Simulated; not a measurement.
Ideal-gas functions of H4O3SeSi, SMILES `O[Si](O)(O)[SeH]` at 800 K and 1 bar, from a frequency run at PBE0-D4/def2-TZVP.

Molar mass 159.08 g/mol, point group C1 (symmetry number 1), electronic degeneracy 1, moments of inertia 127.134, 339.771, 351.764 u Å². Harmonic wavenumbers (cm⁻¹, unscaled): 136, 171, 190, 218, 237, 262, 310, 340, 359, 466, 664, 795, 834, 842, 867, 973, 1001, 2443, 3911, 3918, 3924.

Use S(trans) = R[1.5 ln M + 2.5 ln T − 1.1517]; rotational temperatures θ = 24.2544 K / I; S(rot) = R[ln(√π/σ · √(T³/θAθBθC)) + 1.5]; for each mode x = 1.438777 ν̃/T, S = R[x/(eˣ − 1) − ln(1 − e⁻ˣ)] and H = RT x/(eˣ − 1); 1 cm⁻¹ = 0.0119627 kJ/mol; R = 8.31446 J/(mol·K).

Problem. By hand: the entropy, in J/(mol·K).

Solution. Translation 192.6. Rotation: θ = 0.1908, 0.0714, 0.069 K, giving 129.6. Vibration, mode by mode: 20.04, 18.15, 17.28, 16.15, 15.47, 14.65, 13.28, 12.53, 12.09, 10.02, 7.32, 6.02, 5.68, 5.62, 5.42, 4.65, 4.47, 0.56, 0.06, 0.06, 0.06, in all 189.6. Electronic 0.0. Sum 511.8 J/(mol·K).

Problem. By hand: H − E and G − E in kJ/mol, counted from the electronic energy.

Solution. Zero-point energy ½ × 22861 × 0.0119627 = 136.7; thermal vibration 72.1; translation, rotation and pV give 4 RT = 26.6. H − E = 235.4 kJ/mol, and G − E = 235.4 − 800 × 511.8/1000 = -174.0 kJ/mol.

Vibration gives 37 % of the entropy, 20.0 J/(mol·K) of it from the mode under 150 cm⁻¹: soft modes count most, and the harmonic formula is weakest for them. The sum counts one conformer and one mirror image; others add a mixing term.

Wall-clock times of runs on this molecule (9 atoms): PBE0-D4/def2-TZVP relaxation, 40 s; PBE0-D4/def2-TZVP vibrational analysis, 2.5 min. They ran on 4 threads of Arm Neoverse V1. The hosts were shared with other jobs. The program was a development build.
